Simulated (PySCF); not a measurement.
A survey of 19F NMR shifts

Theory: NMR shieldings at PBE0/pcSseg-1/GIAO, GFN2-xTB structure, in PySCF 2.14.0 with density-fitted response routines (gas phase, relativity neglected, rapidly exchanging positions averaged, one computed conformer).

Shieldings were converted by a linear fit to measured shifts: 19F (scatter 6.0 ppm rms, 7.0 ppm with the 5 outliers that the fit left out vs CFCl3, solution or neat liquid, with a term for F on sp3 carbon). A few per cent of atoms miss by over 2 rms, more outside the fitted compound classes.

Q: Give the 19F shifts of `OCc1nc(C(F)F)no1`, `N[Si@@H](C[SiH2][SiH3])C(F)F`, `C#C/C(F)=C(/C#C)C#N`.

A: 
| compound | environment | δ (ppm) |
| --- | --- | --- |
| OCc1nc(C(F)F)no1 | fluorine of a CF2 group (×2) | -117.3 |
| [NH2:1][Si@@H:2]([CH2:3][SiH2:4][SiH3:5])[CH:6]([F:7])[F:8] | F7: fluorine of a CF2 group | -139.2 |
| [NH2:1][Si@@H:2]([CH2:3][SiH2:4][SiH3:5])[CH:6]([F:7])[F:8] | F8: fluorine of a CF2 group | -140.0 |
| C#C/C(F)=C(/C#C)C#N | vinylic fluorine | -74.2 |

Q: Order these by 19F shift, lowest first.
A. FC(F)Cc1ccno1
B. Fc1ccpc(Cl)p1
C. C=C(C)[SiH2][C@H](F)C(=O)O
D. C/C(=C/C=O)O[SiH2]CF

A: D (-279.9 ppm, fluorine on an sp3 carbon), C (-223.4 ppm, fluorine on an sp3 carbon), A (-113.4 ppm, fluorine of a CF2 group), B (-71.2 ppm, aryl fluorine).

Timing: 7 timed runs behind this (PBE0/pcSseg-1 NMR shielding; inputs of 10 to 19 atoms) took 22 s to 2.1 min of wall time each (median 38 s), on one thread of various Arm Neoverse and Intel Xeon processors (where recorded). Some hosts were shared with other jobs, which can slow a run.
